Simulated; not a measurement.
Start from `C[CH](Cl)[ZnH]` and change one atom or group to get `B[CH](C)[ZnH]`.

PBE0-D4/def2-TZVP geometries, multiplicity 1.

Scalar relativity is left out up to krypton.

| property | `C[CH](Cl)[ZnH]` |
| --- | --- |
| HOMO energy (ωB97M-V/def2-TZVPP) / eV | -9.26 |
| HOMO–LUMO gap (B3LYP/def2-TZVPP) / eV | 6.01 |
| LUMO energy (PBE/def2-TZVPP) / eV | -1.33 |
| HOMO–LUMO gap (PBE/def2-TZVPP) / eV | 4.59 |
| HOMO–LUMO gap (PBE0/def2-TZVPP) / eV | 6.48 |
| size of the dipole moment (PBE/def2-TZVPP) / D | 1.90 |

**Question.** Give the same properties after the change, and the shifts. (An estimate is asked.)

**Answer.** The program gave:
```csv
property,`B[CH](C)[ZnH]`,shift
HOMO energy (ωB97M-V/def2-TZVPP) / eV,-9.45,-0.19
HOMO–LUMO gap (B3LYP/def2-TZVPP) / eV,5.52,-0.49
LUMO energy (PBE/def2-TZVPP) / eV,-2.23,-0.90
HOMO–LUMO gap (PBE/def2-TZVPP) / eV,4.08,-0.51
HOMO–LUMO gap (PBE0/def2-TZVPP) / eV,5.94,-0.54
size of the dipole moment (PBE/def2-TZVPP) / D,1.72,-0.18
```

With PBE0 the HOMO falls by 0.25 eV and the LUMO falls by 0.79 eV, so the gap narrows by about 0.54 eV. PBE moves the HOMO by -0.39 eV and ωB97M-V by -0.19 eV. Dipoles are sizes alone; their direction can turn.

B3LYP here is the variant with VWN-RPA as its local correlation; programs differ in this.

Positive LUMOs are unbound, so they and the gaps depend on the basis.

Wall-clock times of runs on species here (9 to 11 atoms): PBE0-D4/def2-TZVPP single point (2 runs), 3.2 to 3.4 s each; wB97M-V/def2-TZVPP single point (2 runs), 12 to 13 s each; PBE0-D4/def2-TZVP relaxation (2 runs), 26 to 29 s each. They ran on 4 threads of Arm Neoverse V1 or Arm Neoverse V2. The hosts were shared with other jobs. The program was a development build.
